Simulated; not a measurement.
Trial structure: Ga2H2Cl4 with each H bonded to one Ga only (intended: bonds 4 Cl–Ga, 1 Ga–Ga, 2 Ga–H), torsions set: Cl4-Ga1-Ga2-Cl7 = 90 deg.

```xyz
8

Ga     1.3714    -0.4326    -0.0143
Ga    -1.3898     0.4100    -0.0003
H     -0.8338    -0.7017    -0.9886
Cl     2.2305     0.0443     1.8082
Cl     2.2482     0.0318    -1.8323
H      0.1895    -1.4842    -0.0222
Cl    -1.5241     2.3522    -0.7010
Cl    -2.2920    -0.2198     1.7506
```
Charge 0, spin multiplicity 1.

### Question
Where does a relaxation with PBE0/def2-TZVP, restricted as run take it?

### Answer
After 34 energy evaluations the energy has fallen by 2.44 eV and it rearranges. Against the intended bonding: No longer counted as bonds: Ga1–Ga2 (2.89 → 3.31 Å). Newly counted as bonds: Ga1–Cl8 (4.07 → 2.34 Å), Ga2–Cl5 (4.09 → 2.34 Å). The end point (C2v): very flat minimum (lowest mode 19 cm⁻¹; its symmetry is not resolved).

Final geometry:
```xyz
8

Ga     1.2590    -0.8618     0.6622
Ga    -1.3336     0.6088    -0.7856
H     -2.2523    -0.2521    -1.6809
Cl     2.4763     0.3954     1.8809
Cl     0.9083     0.2590    -1.3645
H      1.4802    -2.3685     0.4020
Cl    -1.5675     2.6884    -0.3760
Cl    -0.9703    -0.4692     1.2620
```

Bonds are judged by distance (1.2 times the sum of covalent radii, 1.32 for bridging hydrogen, 1.5 where pieces are held stiffly; atoms across a flat four-ring of two O, N, S or halogen bridges, and doubly bridged s-block atoms, are not joined).
